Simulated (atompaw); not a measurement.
Building the PAW (atompaw) potential for La (PBE, scalar-relativistic).

atompaw 4.2.0.5 was run on this input:

```
La 57
GGA-PBE scalarrelativistic loggrid 2001 logderivrange -5 5 251
6 6 5 4 0 0
6 0 1
6 1 0
5 2 1
4 3 0
0 0 0
c
c
c
c
v
v
c
c
c
v
v
c
c
v
v
3
2.55 2.10 1.80 2.15
n
n
y
3.3
n
y
2.85
n
custom polynom vanderbiltortho besselshape
bessel
2.55
2.55
2.55
2.55
2.55
2.35
1.35
1.35
PWSCFOUT
UPFDX 0.0125d0 UPFXMIN -7.d0 UPFZMESH 57.d0
END
```

Command:

```bash
atompaw < La.input > La.log
```

The program printed (summary file):

```
Completed calculations for La (AE)

 Exchange-correlation type: GGA, Perdew-Burke-Ernzerhof

 Radial integration grid is logarithmic
 r0 =   1.1779470E-04 h =   6.7142977E-03   n =      2001 rmax =   8.0000000E+01

 Scalar relativistic calculation

 AEatom converged in  36 iterations
   nz     =  57.00
   delta  =       1.846343594090E-14

 All Electron Orbital energies:
  n  l      occupancy      energy
  1  0      2.0000000E+00 -2.8486951E+03
  2  0      2.0000000E+00 -4.5384462E+02
  3  0      2.0000000E+00 -9.7411091E+01
  4  0      2.0000000E+00 -2.0014906E+01
  5  0      2.0000000E+00 -3.2885375E+00
  6  0      1.0000000E+00 -6.1324715E-01
  2  1      6.0000000E+00 -4.0679117E+02
  3  1      6.0000000E+00 -8.2387929E+01
  4  1      6.0000000E+00 -1.5130007E+01
  5  1      6.0000000E+00 -2.0727541E+00
  6  1      0.0000000E+00 -3.9689621E-01
  3  2      1.0000000E+01 -6.0810732E+01
  4  2      1.0000000E+01 -8.0627775E+00
  5  2      1.0000000E+00 -6.2539854E-01
  4  3      0.0000000E+00 -7.4719661E-01

 Total energy
   Total                    :   -16986.13227985324193

 ---
 Completed calculations for La (SC)

 Exchange-correlation type: GGA, Perdew-Burke-Ernzerhof

 Radial integration grid is logarithmic
 r0 =   1.1779470E-04 h =   6.7142977E-03   n =      2001 rmax =   8.0000000E+01

 Scalar relativistic calculation

 SCatom converged in   4 iterations
   nz     =  57.00
   delta  =       9.678537592564E-17

 Valence Electron Orbital energies:
  n  l      occupancy      energy
   5  0      2.0000000E+00 -3.2885375E+00
   6  0      1.0000000E+00 -6.1324715E-01
   5  1      6.0000000E+00 -2.0727541E+00
   6  1      0.0000000E+00 -3.9689621E-01
   5  2      1.0000000E+00 -6.2539854E-01
   4  3      0.0000000E+00 -7.4719661E-01

 Total energy
   Total                    :   -16986.13227982420722
   Valence                  :     -457.43047279543748

 PAW parameters:
       lmax =            3
         rc =    2.5537101367227932
        irc =         1488
   rc_shape =    2.1018600864415675
    rc_vloc =    1.8010764287047674
    rc_core =    2.1590782274953013
   Vloc: truncated form - Vps(r)=A.sin(qr)/r for r<rc
   Projector type: polynomial pseudization + Vanderbilt ortho.
   Bessel compensation charge shape zeroed at   2.1019E+00

 Number of basis functions     8
 No.   n  nodes  l      Energy         Cp coeff         Occ
  1    5    4    0   -0.3288537E+01  0.1088951E+02  0.2000000E+01
  2    6    5    0   -0.6132472E+00  0.4791037E+02  0.1000000E+01
  3    5    3    1   -0.2072754E+01  0.2633705E+02  0.6000000E+01
  4    6    4    1   -0.3968962E+00  0.2062933E+03  0.0000000E+00
  5    5    2    2   -0.6253985E+00  0.2661228E+02  0.1000000E+01
  6  999    3    2    0.3300000E+01  0.3906310E+01  0.0000000E+00
  7    4    0    3   -0.7471966E+00 -0.1232912E+01  0.0000000E+00
  8  999    1    3    0.2850000E+01 -0.2234573E+01  0.0000000E+00

 Eigenvalues of overlap operator (in the basis of projectors):
    1        3.34883429E-01
    2        1.17661052E+00
    3        1.27751818E+00
    4        2.62681142E+00
    5        2.96624746E+01
    6        3.83571550E+01
    7        5.56527681E+01
    8        2.85062851E+02

 Orbital leakage outside PAW augmentation regions
   orb  is_core?  %out_of_sphere
   1 0    T           0.00
   2 0    T           0.00
   3 0    T          -0.00
   4 0    T           0.00
   5 0    F           4.15
   6 0    F          90.24
   2 1    T           0.00
   3 1    T           0.00
   4 1    T           0.00
   5 1    F          11.47
   6 1    F          94.86
   3 2    T           0.00
   4 2    T           0.01
   5 2    F          51.01
   4 3    F           4.29

 Summary of PAW energies
   Total valence energy     :   -457.43047700272962
   Smooth energy            :     48.79390555734773
   One center               :   -506.22438256007734
   Smooth kinetic           :     16.64670527666102
   Vloc energy              :     10.60856113762943
   Smooth exch-corr         :     -9.95288617712974
   One-center xc            :   -395.94268915995866
```

The run took about 18 s on one core of a shared server CPU.
